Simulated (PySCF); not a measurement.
# MgAt and its ions

UHF-MP2; PySCF, scalar-relativistic core potentials, basis sets Mg def2-SVPD, At def2-SVPD with ECP60. Neutral (UHF): doublet (σ ↑), Re = 2.724 Å, ωe = 281 cm⁻¹, De = 2.07 eV.

MgAt⁺ (RHF): singlet (closed shell), Re = 2.595 Å, ωe = 340 cm⁻¹. The energies at the minima are -461.08333 hartree for MgAt and -460.81577 for MgAt⁺.

Problem. Work out the adiabatic ionisation energy, without and with harmonic zero-point energies (1 hartree = 27.2114 eV, 1 eV = 8065.5 cm⁻¹), and the change of the bond length.

Solution. At MP2: 0.26756 hartree = 7.281 eV between the minima; the zero-point term (340.0 − 281.0)/2 cm⁻¹ = +0.004 eV makes it 7.284 eV. Re changes by -12.9 pm against the neutral. The electron leaves a σ orbital, and the shorter bond of the ion fits an antibonding orbital, or a change in how ionic the bond is.

MgAt⁻ (RHF): singlet (closed shell), Re = 3.096 Å, ωe = 141 cm⁻¹. The energies at the minima are -461.08333 hartree for MgAt and -461.14007 for MgAt⁻.

Problem. Work out the adiabatic electron affinity, without and with harmonic zero-point energies (1 hartree = 27.2114 eV, 1 eV = 8065.5 cm⁻¹), and the change of the bond length.

Solution. At MP2: 0.05674 hartree = 1.544 eV between the minima; the zero-point term (281.0 − 141.0)/2 cm⁻¹ = +0.009 eV makes it 1.553 eV. Re changes by +37.2 pm against the neutral. The electron enters a σ orbital, and the ion is left as a loose complex of an ion and an atom.

Correlated steps freeze 5 core orbitals. Correlated levels converge slowly with the basis: in double zeta they bind strong bonds too weakly, by up to about 1 eV, and carry superposition errors of some tenths. Spin–orbit coupling is left out, which matters for elements this heavy, above all for dissociation energies. States were picked by a PBE0 search and need not be the measured ground states.

Neutral and ion stand on different kinds of reference determinant, which adds to the error of the difference.
